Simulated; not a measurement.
The numbers below are computed, except where a source is named.
Problem. All-electron atom: the radon ion Rn71+ in [Ne] 3s2 3p3. Code: a radial shooting solver on a logarithmic mesh with Libxc functionals. Model: scalar-relativistic Kohn-Sham, LB94 model potential, spin-polarised, spherical densities, finite nucleus; open shells are filled with parallel spins first (spin-orbit coupling, left out, can overturn this in heavy ions); Fermi nuclear charge, rms radius 5.6915 fm. Some entries of the table are withheld. Estimate them.

| orbital | occ. | eigenvalue (eV) | r(max) (bohr) |
|---|---|---|---|
| 1s up | 1 | -105209.1 | 0.009119 |
| 1s down | 1 | -105208.6 | 0.009119 |
| 2s up | 1 | (1) | (2) |
| 2s down | 1 | (3) | (4) |
| 2p up | 3 | -21448.57 | (5) |
| 2p down | 3 | -21439.48 | (6) |
| 3s up | 1 | -9716.122 | 0.1442 |
| 3s down | 1 | -9692.085 | 0.1440 |
| 3p up | 3 | -8934.943 | 0.1434 |
| 3p down | 0 | -8912.126 | 0.1431 |

Solution. 
(1) 2s up eigenvalue (eV): -24146.23
(2) 2s up r(max) (bohr): 0.05312
(3) 2s down eigenvalue (eV): -24141.75
(4) 2s down r(max) (bohr): 0.05315
(5) 2p up r(max) (bohr): 0.04456
(6) 2p down r(max) (bohr): 0.04459

Time and hardware: the run behind this needed 0.18 s (wall time) on one thread (processor not recorded).
